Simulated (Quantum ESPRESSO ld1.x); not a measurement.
Results of a calculation; reference values are marked as such.
Fr XL, 48 electrons, occupied as [Kr] 4d9 4f2 5s1 (not the ground configuration). Level of theory: non-relativistic Kohn-Sham, PBEsol, spin-unpolarised, spherical densities, point nucleus; relativity is left out, which matters for an element this heavy (ld1.x of Quantum ESPRESSO 7.5).

Radial electron density D(r) = 4 pi r^2 rho(r):

| r (bohr) | D(r) (e/bohr) |
|---|---|
| 0.002377 | 22.29 |
| 0.003095 | 33.37 |
| 0.003998 | 47.62 |
| 0.005165 | 64.97 |
| 0.006672 | 83.73 |
| 0.008687 | 101.0 |
| 0.01122 | 111.1 |
| 0.0145 | 112.0 |
| 0.01872 | 106.4 |
| 0.02438 | 104.9 |
| 0.0315 | 119.0 |
| 0.04068 | 145.1 |
| 0.05255 | 160.6 |
| 0.06843 | 149.1 |
| 0.0884 | 134.6 |
| 0.1142 | 144.0 |
| 0.1475 | 143.1 |
| 0.1921 | 97.27 |
| 0.2481 | 69.08 |
| 0.3205 | 76.97 |
| 0.414 | 56.77 |
| 0.5391 | 19.44 |
| 0.6963 | 4.608 |
| 0.8995 | 0.9036 |
| 1.162 | 0.06755 |
| 1.513 | 0.0008948 |

D(r) has 4 maxima, at r = 0.0131, 0.0534, 0.131, 0.323 bohr, and minima at 0.0223, 0.0905, 0.250 bohr, inside which lie 1.92, 11.55, 29.65 electrons.

The calculation behind this needed 1.4 s (wall time) on one thread (processor not recorded).
